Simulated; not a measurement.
Reactions of `O[SiH](O)[SiH3]`.

Program: an electronic-structure code. Geometries: PBE0-D4/def2-TZVP. ΔE: electronic, gas phase. CCSD(T)/CBS is the MP2 limit (def2-TZVPP, def2-QZVPP) plus CCSD(T) − MP2 in def2-TZVPP, frozen cores. This one scheme is used for every species. DFT in def2-TZVPP. Open shells (•) are unrestricted, without spin–orbit coupling. For Ge outer-core shells are correlated without core-valence functions, which leaves a few kJ/mol of doubt a bond. Scalar relativity is left out up to krypton. One conformer a species, not always the lowest.

| reaction | ωB97M-V (eV) | PBE0-D4 (eV) | r2SCAN-D4 (eV) |
| --- | --- | --- | --- |
| `O[SiH](O)[SiH3]` + `O[SiH](F)S` → `O[SiH](O)S[SiH](O)F` + SiH₄ | -1.03 | -0.93 | -0.99 |
| `O[SiH](O)[SiH3]` + H₂ → `O[SiH2][SiH3]` + H₂O | 0.95 | 0.87 | 0.98 |
| `O[SiH](O)[SiH3]` → `[SiH3]`• + `O[SiH]O`• | 3.52 | 3.35 | 3.20 |
| `O[SiH](O)[SiH3]` + `[OH][GeH]([OH])[OH]` → `[OH][GeH]([OH])[O][SiH3]` + `O[SiH2]O` | -1.16 | -0.95 | -1.07 |
| `O[SiH](O)[SiH3]` + `C[SiH2]O` → `O[SiH2]C[SiH](O)O` + SiH₄ | -0.44 | -0.30 | -0.35 |
| `O[SiH](O)[SiH3]` + `CB(O)F` → `CB(F)O[SiH3]` + `O[SiH2]O` | -0.99 | -0.78 | -0.90 |
| `O[SiH](O)[SiH3]` + `BO` → `BO[SiH](O)[SiH3]` + H₂O | 0.08 | 0.08 | 0.09 |
| `O[SiH](O)[SiH3]` + `CO[SiH](Cl)Cl` → `CO[Si]([SiH3])(Cl)Cl` + `O[SiH2]O` | -0.10 | -0.10 | -0.09 |
| `O[SiH](O)[SiH3]` + `C[SiH2]N` → `C[SiH2]N[SiH](O)O` + SiH₄ | -1.04 | -0.87 | -0.96 |
| `O[SiH](O)[SiH3]` → silanol + `O[SiH]` | 2.00 | 2.29 | 2.31 |

Question: Give the CCSD(T)/CBS values in the same order. (Best estimate.)

Answer: the program gave: -0.98, 0.92, 3.51, -1.16, -0.38, -0.99, 0.02, -0.11, -1.01, 2.09 eV.

Largest T1 diagnostic: 0.016, for `O[SiH]`.

Wall times of runs on species here (2 to 15 atoms): PBE0-D4/def2-TZVPP single point (24 runs), 0.05 to 19 s each on 2 to 4 threads, plus one NVIDIA H100 GPU for 3 of the runs; PBE0-D4/def2-TZVP vibrational analysis (18 runs), 0.15 s to 2.3 min each on 2 to 4 threads, plus one NVIDIA H100 GPU for one of the runs. They ran on various AMD EPYC and Arm Neoverse processors (where recorded). Some hosts and some GPUs were shared, and the program was a development build.
